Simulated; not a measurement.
Reactions of C₂H₈OSeSi (`CO[SiH](C)[SeH]`).

Gas-phase electronic energies from the program, PBE0-D4/def2-TZVP geometries. CCSD(T)/CBS adds triple-zeta CCSD(T) − MP2 to the extrapolated MP2 energy (def2 sets, frozen cores). This one scheme is used for every species. Elements past krypton have def2 core potentials. For Ge, Se, Sn, Te, Zr outer-core shells are correlated without core-valence functions, which leaves a few kJ/mol of doubt a bond. Scalar relativity is left out up to krypton. Each species was taken in one conformer, which may not be the lowest.

```
                                                                               reaction  CCSD(T)/CBS(def2) (kcal/mol)
                                 `CO[SiH](C)[SeH]` + `CBC` → `CB(C)[SeH]` + `CO[SiH2]C`                             ?
                     `CO[SiH](C)[SeH]` + `OC1=C(F)C1` → `COC1=C(F)C1` + `CO[SiH2][SeH]`                          24.9
            `CO[SiH](C)[SeH]` + `[OH][GeH2][SH]` → `[OH][GeH]([SH])[SeH]` + `CO[SiH2]C`                           3.4
                                     `CO[SiH](C)[SeH]` + `C#C` → `C#C[SiH](C)OC` + H₂Se                           7.0
`CO[SiH](C)[SeH]` + `[CH3][Zr]([F])([F])[F]` → `CO[SiH](C)C` + `[F][Zr]([F])([F])[SeH]`                         -15.1
                        `CO[SiH](C)[SeH]` + `C=C(C)Cl` → `C=C(Cl)[SeH]` + `CO[SiH](C)C`                          22.7
            `CO[SiH](C)[SeH]` + `[Cl][SnH2][SeH]` → `CO[SiH](C)Cl` + `[SeH][SnH2][SeH]`                             ?
                    `CO[SiH](C)[SeH]` + `FC(S)[TeH]` → `C[SiH](S)[SeH]` + `COC(F)[TeH]`                           8.2
                      `CO[SiH](C)[SeH]` + `N=C[SiH3]` → `CO[SiH](C)[SiH3]` + `N=C[SeH]`                             ?
                   `CO[SiH](C)[SeH]` + `N[SiH2]C=O` → `N[SiH2]C(=O)[SeH]` + `CO[SiH2]C`                          14.7
```

**Question.** Fill in the missing values. (An estimate is asked.)

**Answer.** The calculation gave: `CO[SiH](C)[SeH]` + `CBC` → `CB(C)[SeH]` + `CO[SiH2]C`: -2.6 kcal/mol; `CO[SiH](C)[SeH]` + `[Cl][SnH2][SeH]` → `CO[SiH](C)Cl` + `[SeH][SnH2][SeH]`: -6.7 kcal/mol; `CO[SiH](C)[SeH]` + `N=C[SiH3]` → `CO[SiH](C)[SiH3]` + `N=C[SeH]`: +23.1 kcal/mol.

Largest T1 diagnostic: 0.017, for `[CH3][Zr]([F])([F])[F]`.

Wall times of runs on species here (3 to 15 atoms): PBE0-D4/def2-TZVP relaxation (28 runs), 2.4 s to 1.9 min each on 2 to 4 threads, plus one NVIDIA H100 GPU for 3 of the runs; PBE0-D4/def2-TZVP vibrational analysis (23 runs), 4.5 s to 3.8 min each on 2 to 4 threads, plus one NVIDIA H100 GPU for one of the runs. They ran on various AMD EPYC, Arm Neoverse and Intel Xeon processors (where recorded). Some hosts and some GPUs were shared, so the times are rough. The program was a development build.
